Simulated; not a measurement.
`[SH][Zn][Cl]` + H₂S → `[SH][Zn][SH]` + HCl  (ligand exchange at a Zn–Cl bond)

Calculated with an electronic-structure code (gas phase, PBE0-D4/def2-TZVP geometries, no zero-point term in ΔE). CBS: MP2 limit from def2 TZ/QZ plus the TZ coupled-cluster correction, frozen cores. This one scheme is used for every species. Functionals use def2-TZVPP. Scalar relativity is left out up to krypton. One conformer a species, not always the lowest.

`[SH][Zn][Cl]`:

```xyz
4

S     0.137    0.661    1.472
Zn   -0.281   -0.524   -0.276
Cl   -0.703   -1.696   -1.961
H     0.847    1.559    0.766
```

H₂S:

```xyz
3

S    -0.598   -0.062    0.151
H     0.378    0.772    0.541
H     0.219   -0.710   -0.692
```

`[SH][Zn][SH]`:

Cartesian coordinates in Å:
```
S 1.858 0.821 0.831
Zn -0.079 -0.010 0.352
S -2.025 -0.843 -0.085
H 1.767 1.756 -0.131
H -1.522 -1.724 -0.968
```

HCl:

Cartesian coordinates in Å:
```
Cl 0.134 0.554 -0.289
H -0.134 -0.554 0.289
```

```tsv
species	CAM-B3LYP-D4 energy (Eh)
`[SH][Zn][Cl]`	-2638.64826
H₂S	-399.41479
`[SH][Zn][SH]`	-2577.21590
HCl	-460.83237
```

Work out ΔE.

ΔE = (-2577.21590) + (-460.83237) − (-2638.64826) − (-399.41479) = 0.01478 Eh = +0.40 eV. CCSD(T)/CBS gives +0.39 eV.

Largest T1 diagnostic among the species: 0.014.

In def2-TZVPP, CCSD(T) changes the Hartree–Fock value by −0.18 eV (the triples alone add −0.03 eV) and MP2 by −0.20 eV. From PBE to PBE0 (25 % exact exchange), in def2-TZVPP and without D4, ΔE moves by +0.04 eV.

Wall-clock times of runs on species here (2 to 5 atoms): CCSD(T)/def2-TZVPP single point (2 runs), 0.25 to 0.3 s each on 2 threads; PBE0-D4/def2-TZVP vibrational analysis (4 runs), 1.5 s to 2.1 min each on 2 to 4 threads. The processor was Arm Neoverse V2 (where recorded). Some hosts were shared, so the times are rough. The program was a development build.
